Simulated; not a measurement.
CH4GaNSe, SMILES `[NH2][Ga]1[CH2][Se]1`, relaxed with RKS PBE0-D4/def2-TZVP from a GFN2-xTB geometry. The force threshold is 0.005 eV/Å; the program also tests the step.

The species carries charge 0 and has multiplicity 1.

Start:

```xyz
8

N     1.526   -0.971    0.998
Ga    0.110   -0.315    0.024
C    -1.011    1.161   -0.692
Se   -1.425   -0.763   -1.641
H     1.538   -1.966    1.211
H     1.876   -0.463    1.803
H    -1.938    1.482   -0.226
H    -0.676    1.835   -1.476
```

(1) By how much does the energy fall, and how many steps does the optimiser take? (An estimate is asked.)

(2) Which bonds change most? (Estimate.)

(3) Give the relaxed structure. (Estimate.)

## Answers

(1) The program gave: 0.14 eV, in 8 steps.

(2) The calculation gave: C3–Se4 from 2.185 to 2.060 Å; Ga2–C3 from 1.987 to 1.921 Å; N1–Ga2 from 1.840 to 1.792 Å; Ga2–Se4 from 2.308 to 2.290 Å.

(3) The calculation gave: 
```xyz
8

N     1.447   -0.945    1.019
Ga    0.115   -0.274    0.025
C    -1.016    1.083   -0.730
Se   -1.429   -0.738   -1.601
H     1.560   -1.940    1.120
H     1.820   -0.438    1.804
H    -1.871    1.462   -0.181
H    -0.627    1.790   -1.455
```

Wall-clock times of runs on this molecule (8 atoms): PBE0-D4/def2-TZVP relaxation, 32 s; PBE0-D4/def2-TZVP vibrational analysis, 2 min. They ran on 4 threads of Arm Neoverse V2. The hosts were shared, so the times are rough. The program was a development build.
